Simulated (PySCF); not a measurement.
H₂B₃Cl₃N₃, charge -1, singlet, geometry from GFN2-xTB (a state made from the parent by changing its charge) (in this run its highest filled SCF level lies above zero, so its values depend strongly on the basis, on diffuse functions most of all); DF-B3LYP/STO-3G (PySCF).

PySCF was given this input:
```python
from pyscf import gto, scf, dft

mol = gto.M(
    atom='''
Cl    3.06833210   -0.78087770   -0.22114493
B     1.39523143   -0.24456683   -0.09728063
N     1.03244511    1.07272525   -0.03479517
B    -0.29520844    1.38750646    0.06020797
Cl   -0.89170251    3.04242700    0.14778879
N    -1.33483110    0.36323038    0.09690349
B    -0.94591461   -0.98281881    0.03187894
Cl   -2.17287253   -2.25764566    0.07322953
N     0.41139037   -1.32269852   -0.06578195
H    -2.30776230    0.62705470    0.16750697
H     0.71031960   -2.28682052   -0.11367042
''',
    basis='sto-3g',
    charge=-1,
    verbose=4,
)

mf = dft.RKS(mol)
mf.xc = 'b3lyp'
mf = mf.density_fit(auxbasis='def2-universal-jkfit')
mf.kernel()
```

Output, abridged:

```
PySCF version 2.14.0

[INPUT] verbose = 4
[INPUT] num. atoms = 11
[INPUT] num. electrons = 90
[INPUT] charge = -1
[INPUT] spin (= nelec alpha-beta = 2S) = 0
[INPUT] symmetry False subgroup None
[INPUT] Mole.unit = angstrom
[INPUT] Symbol           X                Y                Z      unit          X                Y                Z       unit  Magmom
[INPUT]  1 Cl     3.068332100000  -0.780877700000  -0.221144930000 AA    5.798307328212  -1.475644989780  -0.417903351536 Bohr   0.0
[INPUT]  2 B      1.395231430000  -0.244566830000  -0.097280630000 AA    2.636605283085  -0.462164327853  -0.183833747925 Bohr   0.0
[INPUT]  3 N      1.032445110000   1.072725250000  -0.034795170000 AA    1.951038496546   2.027156929406  -0.065753341758 Bohr   0.0
[INPUT]  4 B     -0.295208440000   1.387506460000   0.060207970000 AA   -0.557863101260   2.622007205465   0.113776573816 Bohr   0.0
[INPUT]  5 Cl    -0.891702510000   3.042427000000   0.147788790000 AA   -1.685073528487   5.749353783982   0.279280337381 Bohr   0.0
[INPUT]  6 N     -1.334831100000   0.363230380000   0.096903490000 AA   -2.522465201552   0.686405938322   0.183121056615 Bohr   0.0
[INPUT]  7 B     -0.945914610000  -0.982818810000   0.031878940000 AA   -1.787519550125  -1.857258380971   0.060242465741 Bohr   0.0
[INPUT]  8 Cl    -2.172872530000  -2.257645660000   0.073229530000 AA   -4.106133985291  -4.266331983713   0.138383755931 Bohr   0.0
[INPUT]  9 N      0.411390370000  -1.322698520000  -0.065781950000 AA    0.777415129583  -2.499537948168  -0.124309869440 Bohr   0.0
[INPUT] 10 H     -2.307762300000   0.627054700000   0.167506970000 AA   -4.361038707596   1.184961648121   0.316542297256 Bohr   0.0
[INPUT] 11 H      0.710319600000  -2.286820520000  -0.113670420000 AA    1.342309504911  -4.321464478835  -0.214805962264 Bohr   0.0

nuclear repulsion = 586.669479192666
number of shells = 35
number of NR pGTOs = 177
number of NR cGTOs = 59
basis = sto-3g
ecp = {}

******** <class 'pyscf.df.df_jk.DFRKS'> ********
method = DFRKS
initial guess = minao
damping factor = 0
level_shift factor = 0
DIIS = <class 'pyscf.scf.diis.CDIIS'>
diis_start_cycle = 1
diis_space = 8
diis_damp = 0
SCF conv_tol = 1e-09
SCF conv_tol_grad = None
SCF max_cycles = 50
direct_scf = False
XC library pyscf.dft.libxc version 7.1.2
    S. Lehtola, C. Steigemann, M. J. T. Oliveira, and M. A. L. Marques,  SoftwareX 7, 1–5 (2018)
XC functionals = b3lyp
    P. J. Stephens, F. J. Devlin, C. F. Chabalowski, and M. J. Frisch,  J. Phys. Chem. 98, 11623 (1994)
radial grids:
    Treutler-Ahlrichs [JCP 102, 346 (1995); DOI:10.1063/1.469408] (M4) radial grids

becke partition: Becke, JCP 88, 2547 (1988); DOI:10.1063/1.454033
pruning grids: <function nwchem_prune>
grids dens level: 3
symmetrized grids: False
atomic radii adjust function: <function treutler_atomic_radii_adjust>
small_rho_cutoff = 0
Set gradient conv threshold to 3.16228e-05
Initial guess from minao.
tot grids = 160104
******** <class 'pyscf.df.df.DF'> ********
auxbasis = def2-universal-jkfit
init E= -1603.49034452558
  HOMO = -0.364848987091173  LUMO = -0.0314891035474346  gap/eV = 9.07118
cycle= 1 E= -1602.64694594278  delta_E= 0.843  |g|= 0.768  |ddm|= 4.93
  HOMO = 0.235532852218429  LUMO = 0.296768961955713  gap/eV = 1.66632
cycle= 2 E= -1602.40600905881  delta_E= 0.241  |g|= 1.22  |ddm|= 2.62
  HOMO = 0.0423556614204499  LUMO = 0.298026059602836  gap/eV = 6.95715
cycle= 3 E= -1602.84486202827  delta_E= -0.439  |g|= 0.126  |ddm|= 1.72
  HOMO = 0.0707645693145182  LUMO = 0.304949248932135  gap/eV = 6.37249
cycle= 4 E= -1602.84891612251  delta_E= -0.00405  |g|= 0.0581  |ddm|= 0.247
  HOMO = 0.0637992390303795  LUMO = 0.305098353403107  gap/eV = 6.56608
cycle= 5 E= -1602.84988910098  delta_E= -0.000973  |g|= 0.00901  |ddm|= 0.0823
  HOMO = 0.0615711848311546  LUMO = 0.302733571487444  gap/eV = 6.56236
cycle= 6 E= -1602.84992028386  delta_E= -3.12e-05  |g|= 0.00135  |ddm|= 0.0176
  HOMO = 0.0617056589866188  LUMO = 0.303018722182197  gap/eV = 6.56646
cycle= 7 E= -1602.84992092421  delta_E= -6.4e-07  |g|= 0.000203  |ddm|= 0.00217
  HOMO = 0.0616985533539319  LUMO = 0.303022131403606  gap/eV = 6.56675
cycle= 8 E= -1602.84992093829  delta_E= -1.41e-08  |g|= 7.56e-05  |ddm|= 0.000416
  HOMO = 0.0616877264961266  LUMO = 0.303019728810615  gap/eV = 6.56698
cycle= 9 E= -1602.84992094032  delta_E= -2.04e-09  |g|= 6.53e-06  |ddm|= 0.000124
  HOMO = 0.0616869102688863  LUMO = 0.303019661311922  gap/eV = 6.56700
cycle= 10 E= -1602.84992094033  delta_E= -7.73e-12  |g|= 3.1e-07  |ddm|= 9.97e-06
  HOMO = 0.0616867960662144  LUMO = 0.303019649280698  gap/eV = 6.56700
Extra cycle  E= -1602.84992094034  delta_E= -6.37e-12  |g|= 3.19e-07  |ddm|= 8.62e-07
converged SCF energy = -1602.84992094034
```
